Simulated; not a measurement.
A set of 12 reactions (substitution), with CCSD(T)/CBS values in kJ/mol:

```
                                                                 reaction     ΔE
`FC[CH](F)[GeH3]` + `[CH3][AlH][SH]` → `[CH3][AlH][S]CF` + `F[CH2][GeH3]`   32.6
                                           `N=CNCS` + HI → `N=CI` + `NCS`   66.0
                  `BCC(C)C` + `C=CCN[SiH3]` → `C=CCN([SiH3])C(C)C` + `BC`   21.2
                                        `NCSP` + `N#CO` → `N#COCN` + `PS`    6.5
                           `C[SiH](Cl)Cl` + `NBF` → `CNBF` + `Cl[SiH2]Cl`   90.8
         `C[O][Ga]([F])[F]` + `OB(F)Br` → `COB(F)Br` + `[OH][Ga]([F])[F]`  -10.3
                          `CSS[SiH3]` + `CB(N)O` → `CNB(C)O` + `[SiH3]SS`   46.6
                           `CC(C)CS` + `NB(F)Cl` → `CC(C)NB(F)Cl` + CH₃SH   25.0
                        `CC/C=C\Br` + `C=C(O)Cl` → `C=C(Cl)OCC` + `C=CBr`   43.0
                      `CCC(C)C` + `O[SiH](F)F` → `CC(C)O[SiH](F)F` + `CC`   36.3
                                       `FC(I)CI` + HBr → `FC(Br)I` + `CI`   46.3
                                      `BCOCO` + `N#CO` → `BCOC#N` + `OCO`   -5.6
```

Isolated molecules relaxed with PBE0-D4/def2-TZVP; ΔE leaves out vibrations. CBS: MP2 limit from def2 TZ/QZ plus the TZ coupled-cluster correction, frozen cores. This one scheme is used for every species. DFT in def2-TZVPP. B3LYP here is the variant with VWN-RPA as its local correlation; programs differ in this. Elements past krypton have def2 core potentials. For Br, Ga, Ge, I outer-core shells are correlated without core-valence functions, which leaves a few kJ/mol of doubt a bond. Scalar relativity is left out up to krypton. One conformer a species, not always the lowest.

(1) Give the mean, mean absolute and largest difference (level minus CCSD(T)/CBS, kJ/mol) for: PBE-D4, r2SCAN-D4, PBE0-D4, B3LYP-D4, B2PLYP, PBE, r2SCAN, PBE0, B3LYP, SCS-MP2/def2-TZVPP, CCSD(T)/def2-TZVPP, HF/def2-QZVPP, HF/CBS(def2), MP2/CBS(def2). (Estimate.)

The largest T1 diagnostic in the set is 0.015, for `[OH][Ga]([F])[F]` (customary mark 0.02).

CCSD(T)/CBS is a level of theory with its own doubt, and the functionals carry their triple-zeta basis error, so these figures describe this set and don't rank the functionals.

## Answers

(1) The calculation gave: 
| level | mean | mean absolute | largest |
| --- | --- | --- | --- |
| PBE-D4 | -1.8 | 3.3 | -8.8 |
| r2SCAN-D4 | -0.6 | 3.6 | 9.9 |
| PBE0-D4 | 0.1 | 2.7 | 10.4 |
| B3LYP-D4 | -3.7 | 5.0 | -13.1 |
| B2PLYP | -2.8 | 4.1 | -9.4 |
| PBE | -2.6 | 4.5 | -12.3 |
| r2SCAN | -0.7 | 3.7 | 8.6 |
| PBE0 | -0.6 | 3.8 | 7.2 |
| B3LYP | -5.1 | 7.1 | -14.3 |
| SCS-MP2/def2-TZVPP | -1.1 | 1.4 | -4.2 |
| CCSD(T)/def2-TZVPP | -0.7 | 2.2 | -4.6 |
| HF/def2-QZVPP | -5.1 | 9.4 | -22.8 |
| HF/CBS(def2) | -5.2 | 9.4 | -22.8 |
| MP2/CBS(def2) | 2.8 | 3.5 | 7.3 |

Wall times of runs on species here (2 to 23 atoms): PBE-D4/def2-TZVPP single point (47 runs), 0.4 to 24 s each on 2 to 4 threads, plus one NVIDIA H100 GPU for 6 of the runs; B3LYP-D4/def2-TZVPP single point (47 runs), 0.4 to 16 s each on 2 to 4 threads, plus one NVIDIA H100 GPU for 6 of the runs; r2SCAN-D4/def2-TZVPP single point (47 runs), 0.65 to 22 s each on 2 to 4 threads, plus one NVIDIA H100 GPU for 6 of the runs; CCSD(T)/def2-QZVPP single point (13 runs), 2.6 s to 4.8 min each on 2 to 4 threads, plus one NVIDIA H100 GPU for 6 of the runs; PBE0-D4/def2-TZVP relaxation (47 runs), 2 s to 2 min each on 2 to 4 threads, plus one NVIDIA H100 GPU for 6 of the runs; PBE0-D4/def2-TZVP vibrational analysis (35 runs), 3.5 s to 5.2 min each on 2 to 4 threads. They ran on various AMD EPYC, Arm Neoverse and Intel Xeon processors (where recorded). Some hosts and some GPUs were shared, and the program was a development build.
